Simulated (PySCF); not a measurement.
How methods differ on the ionisation energy of Lr²⁺

Lr²⁺ [Rn] 5f14 7s1 (2S) → Lr³⁺ [Rn] 5f14 (1S), as a difference of total energies. Calculation: PySCF 2.14, in cc-pVTZ-X2C (11s10p8d6f3g1h, 161 functions); the spin-free X2C one-electron Hamiltonian (Gaussian nucleus). The calculations carry no spin-orbit coupling.

| method | ionisation energy (eV) |
| --- | --- |
| UHF | 20.508 |
| BLYP | 22.075 |
| M06-L | 20.687 |

For comparison: 21.8 ± 0.04 eV (theoretical estimate listed by NIST; NIST Atomic Spectra Database, ionization energies).
